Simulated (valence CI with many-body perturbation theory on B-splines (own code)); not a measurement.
E1 line list for Hs76+

Method: configuration interaction combined with many-body perturbation theory (CI+MBPT): four valence electrons over a frozen Dirac-Fock core [Ar] 3d10, radial functions for each j: 11 s, 11 p, 10 d, 8 f, 5 g, 2 h, with the one-electron correlation potential Σ1, the two-electron term Σ2, the three-electron term Σ3, Breit, model QED; selected CI, second order for the rest, scaled by the run's own slope (own B-spline code, finite nucleus).

No measured spectrum was set against this ion. As an estimate, large intervals hold to a few tenths of a per cent, small ones and those within an open d or f shell to about a per cent. Among the levels kept, up to 580 cm⁻¹ of a level comes from second order outside the variational space, and about a tenth of that is noise between levels of different J, which matters for small intervals.

Lines 51 to 100 of 567 in falling wavelength, among levels below 2636.8 eV, chosen from the strongest by gf and those to the six lowest levels. Wavelengths and rates use the calculated energies. Electric multipoles are in the length gauge, E1 and E2 with the static RPA response of the core. Weak lines are less certain than strong ones. Lines between different terms over intervals too small for the method are left out, as are lines whose strength nearly cancels. Where a level lies close to another of its J and parity, the split of strength between their lines is uncertain. The highest levels of a list are the least certain.

Levels are named by their leading jj configuration (3d3/2^4 stands for four electrons in 3d with j = 3/2), which in mixed levels can hold well under half, so a name can repeat and another be missing. Letters in brackets count levels of one name in rising energy.

```tsv
λ vac (Å)	Upper	Lower	A (s⁻¹)	S (a.u.)
60.14	(4s 4p1/2 4p3/2 4f7/2) J=3 [d]	(4s^2 4p3/2 4f7/2) J=2	8.07e+10	6.07e-02
60.11	(4s 4p1/2 4d5/2^2) J=3 [b]	(4s^2 4d5/2^2) J=4	5.16e+10	3.87e-02
59.97	(4p1/2^2 4p3/2 4d5/2) J=1	(4s 4p1/2 4p3/2 4d5/2) J=2 [c]	1.05e+11	3.35e-02
59.75	(4p1/2^2 4p3/2 4d5/2) J=2	(4s 4p1/2 4p3/2 4d5/2) J=2 [b]	6.45e+10	3.40e-02
59.62	(4s 4p1/2^2 4d5/2) J=2	(4s^2 4p1/2 4d5/2) J=3	1.01e+11	5.28e-02
59.55	(4s 4p1/2^2 4d3/2) J=2	(4s^2 4p1/2 4d3/2) J=2	6.76e+10	3.52e-02
59.34	(4s 4p1/2 4p3/2 4f7/2) J=4 [c]	(4s^2 4p3/2 4f7/2) J=4	3.53e+10	3.28e-02
59.34	(4p1/2^2 4p3/2 4d5/2) J=1	(4s 4p1/2 4p3/2 4d5/2) J=1 [c]	7.19e+10	2.23e-02
59.28	(4s 4p1/2 4p3/2 4d5/2) J=3 [d]	(4s^2 4p3/2 4d5/2) J=3	5.89e+10	4.24e-02
59.18	(4s 4p1/2 4d3/2 4d5/2) J=3 [c]	(4s^2 4d3/2 4d5/2) J=4	4.60e+10	3.29e-02
59.12	(4s 4p1/2 4p3/2 4f7/2) J=3 [c]	(4s^2 4p3/2 4f7/2) J=4	7.44e+10	5.31e-02
59.08	(4p1/2^2 4d3/2^2) J=2	(4s 4p1/2 4d3/2^2) J=3	1.24e+11	6.29e-02
58.85	(4s 4p1/2 4p3/2 4f7/2) J=4 [c]	(4s^2 4p3/2 4f7/2) J=3	3.11e+10	2.82e-02
58.79	(4s 4p1/2 4p3/2 4d5/2) J=4 [b]	(4s^2 4p3/2 4d5/2) J=4	3.63e+10	3.28e-02
58.62	(4s 4p1/2 4p3/2 4f7/2) J=5 [c]	(4s^2 4p3/2 4f7/2) J=5	6.04e+10	6.60e-02
58.48	(4s 4p1/2 4p3/2 4d5/2) J=2 [d]	(4s^2 4p3/2 4d5/2) J=3	7.75e+10	3.83e-02
58.41	(4s 4p1/2 4p3/2 4f5/2) J=2 [d]	(4s^2 4p3/2 4f5/2) J=3	5.16e+10	2.54e-02
58.24	(4s 4p1/2 4p3/2 4f5/2) J=3 [e]	(4s^2 4p3/2 4f5/2) J=4	7.21e+10	4.92e-02
58.06	(4s 4p1/2 4p3/2 4f7/2) J=4 [d]	(4s^2 4p3/2 4f7/2) J=5	6.67e+10	5.80e-02
57.98	(4p1/2^2 4p3/2 4d5/2) J=2	(4s 4p1/2 4p3/2 4d5/2) J=3 [b]	8.26e+10	3.98e-02
57.95	(4p1/2^2 4p3/2 4d5/2) J=3	(4s 4p1/2 4p3/2 4d5/2) J=4 [c]	7.19e+10	4.83e-02
57.54	(4s 4p1/2^2 4p3/2) J=1	(4s^2 4p1/2 4p3/2) J=2	1.23e+11	3.48e-02
57.33	(4s 4p1/2 4p3/2^2) J=2 [b]	(4s^2 4p3/2^2) J=2	7.17e+10	3.34e-02
56.89	(4s 4p1/2 4p3/2 4d5/2) J=3 [c]	(4s^2 4p3/2 4d5/2) J=4	7.78e+10	4.95e-02
56.26	(4p1/2^2 4p3/2^2) J=2	(4s 4p1/2 4p3/2^2) J=3	1.36e+11	5.97e-02
56.10	(4p1/2^2 4p3/2 4d5/2) J=2	(4s 4p1/2 4p3/2 4d5/2) J=3 [a]	5.06e+10	2.21e-02
56.04	(4s 4p1/2 4p3/2 4d5/2) J=4 [c]	(4s^2 4p3/2 4d5/2) J=4	3.21e+10	2.51e-02
55.86	(4s 4p1/2 4p3/2 4d3/2) J=2 [d]	(4s^2 4p3/2 4d3/2) J=3	8.63e+10	3.71e-02
55.81	(4s 4p1/2^2 4p3/2) J=1	(4s^2 4p1/2 4p3/2) J=1	3.74e+10	9.63e-03
55.79	(4p1/2^2 4p3/2 4d5/2) J=4	(4s 4p1/2 4p3/2 4d5/2) J=5	1.41e+11	1.09e-01
55.28	(4p1/2^2 4p3/2 4d5/2) J=3	(4s 4p1/2 4p3/2 4d5/2) J=4 [b]	5.94e+10	3.47e-02
55.15	(4p1/2^2 4p3/2 4d3/2) J=3	(4s 4p1/2 4p3/2 4d3/2) J=4	1.63e+11	9.45e-02
54.78	(4p1/2^2 4d3/2^2) J=2	(4s 4p1/2 4d3/2^2) J=2 [a]	5.73e+10	2.32e-02
54.50	(4p1/2^2 4p3/2 4d3/2) J=2	(4s 4p1/2 4p3/2 4d3/2) J=3 [a]	1.10e+11	4.38e-02
51.65	(4p1/2^2 4p3/2 4d5/2) J=4	(4s 4p1/2 4p3/2 4d5/2) J=4 [a]	5.61e+10	3.43e-02
51.00	(4p1/2^2 4p3/2 4d3/2) J=1	(4s 4p1/2 4p3/2 4d3/2) J=2 [a]	1.06e+11	2.09e-02
48.12	(4s 4p1/2^2 4d3/2) J=1	(4s 4p1/2^2 4p3/2) J=1	6.81e+10	1.12e-02
46.80	(4s 4p1/2^2 4d3/2) J=2	(4s 4p1/2^2 4p3/2) J=1	1.45e+10	3.68e-03
45.86	(4p1/2^2 4p3/2 4d3/2) J=2	(4p1/2^2 4p3/2^2) J=2	7.20e+10	1.71e-02
45.55	(4s^2 4p1/2 4d3/2) J=2	(4s^2 4p1/2 4p3/2) J=2	6.15e+10	1.43e-02
45.35	(4s 4p1/2 4d3/2 4d5/2) J=4 [b]	(4s 4p1/2 4p3/2 4d5/2) J=4 [b]	6.01e+10	2.49e-02
44.45	(4s^2 4p1/2 4d3/2) J=2	(4s^2 4p1/2 4p3/2) J=1	3.96e+09	8.59e-04
44.10	(4s 4p1/2^2 4d3/2) J=1	(4s 4p1/2^2 4p3/2) J=2	2.00e+10	2.54e-03
42.99	(4s 4p1/2^2 4d3/2) J=2	(4s 4p1/2^2 4p3/2) J=2	7.24e+10	1.42e-02
42.91	(4s 4p1/2 4d3/2 4d5/2) J=5	(4s 4p1/2 4p3/2 4d5/2) J=5	8.13e+10	3.49e-02
41.89	(4s^2 4d3/2 4f5/2) J=4	(4s^2 4d3/2 4d5/2) J=4	4.81e+10	1.57e-02
39.65	(4s^2 4p1/2 4d3/2) J=1	(4s^2 4p1/2 4p3/2) J=1	4.50e+10	4.16e-03
38.16	(4s^2 4d3/2 4f7/2) J=5	(4s^2 4p3/2 4f5/2) J=4	7.68e+10	2.32e-02
37.50	(4s 4p1/2 4p3/2 4f7/2) J=5 [b]	(4s 4p1/2 4p3/2 4d5/2) J=4 [c]	5.82e+10	1.67e-02
37.49	(4s 4p1/2 4p3/2 4f7/2) J=3 [c]	(4s 4p1/2 4p3/2 4d5/2) J=2 [d]	2.67e+11	4.87e-02
```

The calculation behind this took 2.1 min of wall time on one thread of Intel Xeon Platinum 8488C (Sapphire Rapids). The host was shared with other jobs, which can slow a run.
